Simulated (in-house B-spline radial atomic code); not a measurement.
PBE hybrid excitations of At5+

Method: PBE hybrid with 0.2 exact exchange. Computed with a B-spline radial code for spherical atoms: linear response of the closed shell [Xe] 4f14 5d10 6s2 with the functional's adiabatic kernel; scalar-relativistic (spin-free one-electron X2C), finite nucleus, no spin-orbit coupling, no double excitations, S, P, D and F terms only; shells from n = 4 respond. Only terms of natural parity with L up to 3 were computed.

Spin-orbit coupling is strong here, so these LS terms don't match observed levels.

Command:
```bash
python run_td.py task.json out
```
Settings (radii: box in bohr, nucleus in fm):
```
Z                        85
electrons                80
configuration            [Xe] 4f14 5d10 6s2
hamiltonian              x2c
method                   pbeh
box_radius               16.35
exact_exchange_fraction  0.2
rms_radius               5.53912
intervals                70
```

Run time, properties included: 3.2 s on 1 thread of Intel(R) Xeon(R) Platinum 8375C CPU @ 2.90GHz (Ice Lake), on a shared host.

The lowest states, in the order of their Tamm-Dancoff energies; the method's threshold (minus the highest occupied level) is 69.69 eV. Labels give the largest channel, * marks a mixed state, and oscillator strengths are full-response dipole values. Semilocal kernels can invert the small singlet-triplet splittings of Rydberg terms. Energies in eV:

| state | full response | Tamm-Dancoff | oscillator strength |
| --- | --- | --- | --- |
| 6s → 6p 3P | 14.960 | 15.056 | - |
| 6s → 6p 1P | 18.420 | 18.896 | 1.69 |
| 6s → 6d 3D | 34.06 | 34.07 | - |
| 6s → 6d 1D | 34.86 | 34.88 | - |
| 6s → 5f 3F | 34.83 | 34.89 | - |
| 6s → 5f 1F | 36.08 | 36.10 | - |
| 6s → 7s 3S | ? | ? | - |
| 6s → 7s 1S | 37.37 | 37.41 | - |
| 5d → 6p 3P | 41.03 | 41.07 | - |
| 5d → 6p 3F | 41.40 | 41.42 | - |
| 5d → 6p 1F | ? | ? | - |
| 6s → 7p 3P | 42.58 | 42.58 | - |

(1) Where does 6s → 7s 3S lie?

(2) Where does 5d → 6p 1F lie?

(3) How large is the singlet-triplet splitting of 6s → 6p (P terms) in Tamm-Dancoff?

(4) What polarisabilities and dispersion coefficient does the method give?

Answers

(1) At 36.59 eV in full response, 36.59 eV in Tamm-Dancoff.

(2) At 41.90 eV in full response, 41.90 eV in Tamm-Dancoff.

(3) 3.84 eV, from the unrounded values.

(4) Dipole 5.88 bohr³, quadrupole 11.15 bohr⁵, C6 29.33 hartree·bohr⁶ for two such species.
